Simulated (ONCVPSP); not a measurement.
# Building the ONCV potential for Hf (Z = 72) (LDA (Perdew-Zunger), scalar-relativistic).

```
Element                 : hafnium (Hf)
Generator               : ONCVPSP 4.0.1
Type                    : optimised norm-conserving Vanderbilt (ONCV)
Functional              : LDA (Perdew-Zunger)
Relativity              : scalar-relativistic
Frozen core             : [Kr] 4d10 4f14
Valence charge          : 12
Reference configuration : 5s2 5p6 5d2 6s2
Partial waves           : 5s+6s: rc 1.85 bohr, ncon 3, nbas 8, qcut 6.7 1/bohr, 2 projectors; 5p: rc 1.55 bohr, ncon 4, nbas 7, qcut 9.7 1/bohr, 2 projectors, debl 1.2 Ha; 5d: rc 1.55 bohr, ncon 4, nbas 8, qcut 5.8 1/bohr, local
Local potential         : the d channel
Core correction         : none
```

In the p channel the program set the typed energies aside and used -1.312, 0.250 Ha.

All-electron outer shells of the reference configuration (LDA (Perdew-Zunger), scalar-relativistic, ld1.x):

```
shell  level (eV)  outermost node (bohr)  outermost maximum (bohr)
   5s      -67.17                   0.55                      1.01
   5p      -35.71                   0.60                      1.16
   4f      -17.03                      –                      0.45
   6s       -5.27                   1.37                      2.89
   5d       -2.87                   0.67                      1.71
```

Problem. Does the generator finish with these settings?

Solution. Yes, a potential is produced and its reference levels are reproduced.

Problem. Estimate the cutoffs (Ha) at which the residual kinetic energy of the hardest occupied pseudo-wave falls to 1 and 0.1 mHa per electron.

Solution. 29 Ha and 35 Ha.

Problem. What does a ghost test show?

Solution. No bound ghost flagged; no localised positive-energy state flagged.

Problem. Which valence shell sets the plane-wave cutoff?

Solution. 5p: 29 Ha for 1 mHa per electron, against 15 Ha for 5s.

Its largest configuration-test error is -5.1 meV (5s2 5p6 5d3 6s1). 1 of 4 tests not solved or not reliable.

The ONCVPSP run behind this took 2.8 s on one thread (processor not recorded).
